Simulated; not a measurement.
Po+, configuration [Hg] 6p3.

All-electron calculation, scalar-relativistic Kohn-Sham, SCAN, spin-polarised, spherical densities, finite nucleus; open shells are filled with parallel spins first (spin-orbit coupling, left out, can overturn this in heavy ions); meta-GGA in the generalised Kohn-Sham scheme; Fermi nuclear charge, rms radius 5.5628 fm. Program: a radial shooting solver on a logarithmic mesh with Libxc functionals.

Energy parts (eV):
| part | energy |
|---|---|
| total | -603782.02 |
| kinetic | 686819.18 |
| electron-nucleus | -1509918.47 |
| Hartree | 230314.92 |
| exchange-correlation | -10997.64 |

Orbitals (lengths in bohr, moments of r in powers of bohr; r(90%) holds 90 % of the orbital's charge):
| orbital | occ. | eigenvalue (eV) | r(90%) | <r^4> |
|---|---|---|---|---|
| 1s up | 1 | -93327.74 | 0.0285 | 3.138e-07 |
| 1s down | 1 | -93327.69 | 0.0285 | 3.138e-07 |
| 2s up | 1 | -16882.81 | 0.102 | 0.00004476 |
| 2s down | 1 | -16882.78 | 0.102 | 0.00004476 |
| 2p up | 3 | -14402.53 | 0.0974 | 0.00003779 |
| 2p down | 3 | -14402.48 | 0.0974 | 0.00003779 |
| 3s up | 1 | -4117.901 | 0.247 | 0.001595 |
| 3s down | 1 | -4117.866 | 0.247 | 0.001595 |
| 3p up | 3 | -3408.107 | 0.256 | 0.001804 |
| 3p down | 3 | -3408.065 | 0.256 | 0.001804 |
| 3d up | 5 | -2703.561 | 0.240 | 0.001391 |
| 3d down | 5 | -2703.514 | 0.240 | 0.001391 |
| 4s up | 1 | -971.2842 | 0.529 | 0.03420 |
| 4s down | 1 | -971.2380 | 0.529 | 0.03420 |
| 4p up | 3 | -737.7512 | 0.571 | 0.04613 |
| 4p down | 3 | -737.7086 | 0.571 | 0.04613 |
| 4d up | 5 | -472.9021 | 0.615 | 0.06126 |
| 4d down | 5 | -472.8411 | 0.615 | 0.06125 |
| 4f up | 7 | -183.3381 | 0.677 | 0.09171 |
| 4f down | 7 | -183.2424 | 0.677 | 0.09168 |
| 5s up | 1 | -183.2404 | 1.15 | 0.7725 |
| 5s down | 1 | -183.2327 | 1.15 | 0.7759 |
| 5p down | 3 | -116.9745 | 1.32 | 1.337 |
| 5p up | 3 | -116.8949 | 1.32 | 1.344 |
| 5d up | 5 | -42.3960 | 1.76 | 4.291 |
| 5d down | 5 | -42.1101 | 1.74 | 4.006 |
| 6s up | 1 | -26.4412 | 2.97 | 33.27 |
| 6s down | 1 | -24.1051 | 2.87 | 29.54 |
| 6p up | 3 | -14.2699 | 3.77 | 86.66 |

The highest occupied level is 6p up at -14.270 eV. The spin density at the nucleus is -22.76 e/bohr^3 (1s -0.68, 2s 0.27, 3s 1.41, 4s 2.16, 5s 9.45, 6s -35.37). Spin moment in Bohr magnetons: 3. The density falls to 0.001 e/bohr^3 at r = 4.31 bohr. For comparison, the ionisation energy in NIST's Atomic Spectra Database is 19 eV (semi-empirical). In exact Kohn-Sham theory the highest level is minus the ionisation energy, but local and semilocal functionals leave it too shallow, through self-interaction and a potential that decays too fast; potentials with the right tail come closer. Summed over all electrons, <r^2> = 61.79 bohr^2, which gives a Langevin (diamagnetic) susceptibility term of -48.9 x 10^-6 cm^3/mol. The electron density at the nucleus is 3.486e+06 e/bohr^3 (large components only).

Empty levels of this run are not shown, since the potential may be unsettled where no density lies.

Time and hardware: the calculation behind this took 0.49 s (wall time) on one thread (processor not recorded).
